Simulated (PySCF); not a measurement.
```xyz
5
charge 0 multiplicity 1, angstrom
I    -0.0024   -0.1008    0.2861
S     0.0037   -1.8633   -0.9986
Cl    2.4365    0.1088    0.4938
Cl   -2.4433    0.1189    0.4568
Cl    0.0119    1.8418   -1.0743
```

Method: PySCF, PBE0, basis I def2-TZVP with ECP28, S def2-TZVP, Cl def2-TZVP (scalar-relativistic core potentials, no spin–orbit coupling, density fitting).

This geometry of ISCl₃ is a stationary point at this level.

Question: What is the point group?

Answer: Cs.

Question: Is it a minimum?

Answer: Yes: all harmonic wavenumbers are real.

Question: Which band is strongest in the infrared?

Answer: 319 cm⁻¹ (a''), 232 km/mol.

Question: Give the atomic charges and bond orders.

Answer: 
| atom | Mulliken | Löwdin | polar tensor | Mayer order to I1 |
| --- | --- | --- | --- | --- |
| I1 | 0.89 | 0.49 | 2.14 | – |
| S2 | -0.18 | -0.09 | -0.30 | 1.76 |
| Cl3,4 | -0.29 | -0.18 | -0.68 | 0.84 |
| Cl5 | -0.14 | -0.03 | -0.47 | 0.91 |

Question: What is the atomisation energy, with and without zero-point energy?

Answer: 625 kJ/mol without, 612 kJ/mol with.

This need not be the most stable arrangement of these atoms.

Time and hardware: the PySCF run behind this (5 atoms in its input) took 2.6 min on 4 threads of Arm Neoverse V2. The host was shared, so the time is rough.
